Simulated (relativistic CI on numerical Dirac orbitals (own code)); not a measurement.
Method of calculation: Dirac-Coulomb-Breit CI, KLI orbitals optimised for each configuration, model QED (radiative potential, 1s self-energy scaled to tabulated hydrogen-like ionisation energies up to Z = 110 and extrapolated), unscaled Slater integrals (own radial code, finite nucleus).

The strongest absorption lines from the ground level of an ion, among the configurations computed and to levels below about 10200 eV (vacuum wavelength in nm, gf): 0.14204 (0.073), 0.37607 (1.9), 0.38777 (0.12).

**Question.** Which ion is it?
A. Rg XCVI
B. Rg XCVIII
C. Rg C
D. Lr XC

**Answer.** B. Rg XCVIII has 14 electrons and the ground level 3s²3p² ³P0; the strongest line goes to 3s²3p3d ³D°1. The pattern of lines fixes the number of electrons, and along that sequence the line energies rise steadily with the charge (about as its square where n changes within one kind of shell, about linearly where n is kept but much faster in heavy ions where fine structure, which grows about as Z⁴, sets the gap, and irregularly where shells cross), which fixes Z. Configurations outside the model, such as inner-shell arrays, can give stronger lines. At this charge energies of transitions that change n are usually good to better than 1 %, and those within a shell (Δn = 0) to a few per cent.

LS names give the leading component of a level, which can be under half, so a name can repeat, a term be missing and a line seem to break the LS rules.

Cost: the run behind this took 0.55 s on one thread (processor not recorded).
